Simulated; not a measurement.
Reactions of `CC#[C][GeH2][Cl]`.

Computed with an electronic-structure code on PBE0-D4/def2-TZVP structures; ΔE is electronic, products minus reactants. CBS: MP2 limit from def2 TZ/QZ plus the TZ coupled-cluster correction, frozen cores. This one scheme is used for every species, atoms too. For atomizations the MP2-based limit and the directly extrapolated one differ by several kJ/mol either way, and by 10 to 25 for some Ge, Se and Sn compounds, so smaller differences from it don't rank the levels. DFT in def2-TZVPP. No spin–orbit coupling; open shells (•) take unrestricted orbitals. Spin–orbit coupling would lower the free atoms: a little for C, Cl; clearly for Ge. For Br, Ge outer-core shells are correlated without core-valence functions, so the limit isn't a true one: a few kJ/mol of doubt a bond, and 10 to 20 or more in all where bonds break to atoms. Scalar relativity is left out up to krypton. Each species was taken in one conformer, which may not be the lowest.

```
                                                                       reaction  r2SCAN-D4 (kJ/mol)  ωB97X-V (kJ/mol)  CCSD/CBS(def2) (kJ/mol)
            `CC#[C][GeH2][Cl]` + `OC(F)(F)F` → `FC(F)(F)[O][GeH2][Cl]` + `C#CC`                 -15               -18                      -14
                           `CC#[C][GeH2][Cl]` + NH₃ → `CC#[C][GeH2][NH2]` + HCl                  74                71                       70
                                      `CC#[C][GeH2][Cl]` → `C#CC` + `[Cl][GeH]`                 143               142                      130
                                   `CC#[C][GeH2][Cl]` → 3 C• + Cl• + Ge• + 5 H•                3790              3779                     3710
                           `CC#[C][GeH2][Cl]` + HBr → `[Cl][GeH2][Br]` + `C#CC`                 -60               -60                      -59
`CC#[C][GeH2][Cl]` + `C#[C][GeH2][OH]` → `CC#[C][GeH2][OH]` + `C#[C][GeH2][Cl]`                  -2                -2                       -2
                        `CC#[C][GeH2][Cl]` + `OC=S` → `CC#COC=S` + `[Cl][GeH3]`                 128               127                      139
```

(1) Give the CCSD(T)/CBS values in the same order. (Best estimate.)

Largest T1 diagnostic: 0.018, for `OC=S`.

Results:

(1) The program gave: -13, 69, 134, 3775, -57, -2, 139 kJ/mol.

Wall-clock times of runs on species here (2 to 12 atoms): PBE0-D4/def2-TZVPP single point (16 runs), 0.2 to 3.9 s each on 2 to 4 threads, plus one NVIDIA H100 GPU for one of the runs; wB97X-V/def2-TZVPP single point (16 runs), 0.6 to 10 s each on 2 to 4 threads, plus one NVIDIA H100 GPU for one of the runs; PBE0-D4/def2-TZVP relaxation (16 runs), 0.65 to 38 s each on 2 to 4 threads, plus one NVIDIA H100 GPU for one of the runs; PBE0-D4/def2-TZVP vibrational analysis (12 runs), 1.5 s to 3.3 min each on 2 to 4 threads. They ran on various AMD EPYC, Arm Neoverse and Intel Xeon processors (where recorded). Some hosts and some GPUs were shared with other jobs. The program was a development build.
